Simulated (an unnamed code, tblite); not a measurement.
Removing and adding an electron: CoCp(PH3)2 (C5H11CoP2). The state is a singlet with charge 0. Geometry: PBE0-D4/def2-SVP. The unnamed code, gas phase; energy differences of separate SCF runs; the oxidised species was run as a doublet alone; the reduced species was run as a doublet alone.

```xyz
19

Co    0.096   -0.034    0.090
C    -0.353    1.309   -1.377
C    -1.255    1.519   -0.295
C    -1.917    0.284   -0.076
C    -1.495   -0.660   -1.082
C    -0.535   -0.023   -1.892
H     0.318    2.058   -1.797
H    -1.391    2.441    0.267
H    -2.668    0.092    0.691
H    -1.859   -1.680   -1.190
H    -0.015   -0.456   -2.745
P     0.069   -1.263    1.783
H    -0.751   -2.433    1.814
H    -0.356   -0.794    3.070
H     1.256   -1.892    2.266
P     2.161    0.293    0.120
H     3.042   -0.544    0.870
H     2.739    1.524    0.577
H     2.914    0.260   -1.096
```

The xTB rows come from tblite.

Task: Estimate orbital energies and vertical ionisation energies and electron affinities at: GFN1-xTB; GFN2-xTB; PBE-D4/def2-SVP; PBE-D4/def2-TZVP; r2SCAN-D4/def2-TZVP; PBE0-D4/def2-SVP; PBE0-D4/def2-TZVP.

Result: 
```json
{"level": "GFN1-xTB", "−HOMO (eV)": "9.24", "vertical IE (eV)": "12.00", "−LUMO (eV)": "7.37", "vertical EA (eV)": "4.63", "HOMO–LUMO gap (eV)": "1.87", "IE − EA (eV)": "7.37", "remarks": "–"}
{"level": "GFN2-xTB", "−HOMO (eV)": "8.79", "vertical IE (eV)": "11.33", "−LUMO (eV)": "7.14", "vertical EA (eV)": "4.68", "HOMO–LUMO gap (eV)": "1.65", "IE − EA (eV)": "6.65", "remarks": "–"}
{"level": "PBE-D4/def2-SVP", "−HOMO (eV)": "3.35", "vertical IE (eV)": "–", "−LUMO (eV)": "1.66", "vertical EA (eV)": "-0.59", "HOMO–LUMO gap (eV)": "1.68", "IE − EA (eV)": "–", "remarks": "HOMO above zero (-1 doublet)"}
{"level": "PBE-D4/def2-TZVP", "−HOMO (eV)": "3.65", "vertical IE (eV)": "6.16", "−LUMO (eV)": "1.90", "vertical EA (eV)": "–", "HOMO–LUMO gap (eV)": "1.75", "IE − EA (eV)": "–", "remarks": "–"}
{"level": "r2SCAN-D4/def2-TZVP", "−HOMO (eV)": "3.73", "vertical IE (eV)": "6.00", "−LUMO (eV)": "1.66", "vertical EA (eV)": "–", "HOMO–LUMO gap (eV)": "2.08", "IE − EA (eV)": "–", "remarks": "–"}
{"level": "PBE0-D4/def2-SVP", "−HOMO (eV)": "4.46", "vertical IE (eV)": "–", "−LUMO (eV)": "0.09", "vertical EA (eV)": "-0.65", "HOMO–LUMO gap (eV)": "4.37", "IE − EA (eV)": "–", "remarks": "HOMO above zero (-1 doublet), spin-contaminated (⟨S²⟩ 0.85) (-1 doublet)"}
{"level": "PBE0-D4/def2-TZVP", "−HOMO (eV)": "4.71", "vertical IE (eV)": "5.81", "−LUMO (eV)": "0.42", "vertical EA (eV)": "–", "HOMO–LUMO gap (eV)": "4.30", "IE − EA (eV)": "–", "remarks": "–"}
```

   A HOMO above zero means that the electron is unbound at that level or that self-interaction error raises the level; the energy of removing that electron tells which. Raw xTB energy differences between charge states are shifted by several eV; the methods need an empirical correction for them. Sets without diffuse functions give affinities that are too small. A negative affinity means that the extra electron isn't bound; its size then hangs on the basis.

Wall-clock times with 19 atoms in the input: PBE-D4/def2-SVP single point in the unnamed code (2 runs), 4.2 to 8.5 s each on 4 threads; PBE0-D4/def2-SVP single point in the unnamed code (2 runs), 7.5 to 16 s each on 4 threads; PBE-D4/def2-TZVP single point in the unnamed code (2 runs), 8 to 17 s each on 4 threads; r2SCAN-D4/def2-TZVP single point in the unnamed code (2 runs), 16 to 41 s each on 4 threads; PBE0-D4/def2-TZVP single point in the unnamed code (2 runs), 18 to 64 s each on 4 threads. They ran on Arm Neoverse V1. Each time covers all that its run computed. The hosts were shared, and the unnamed code was a development build.
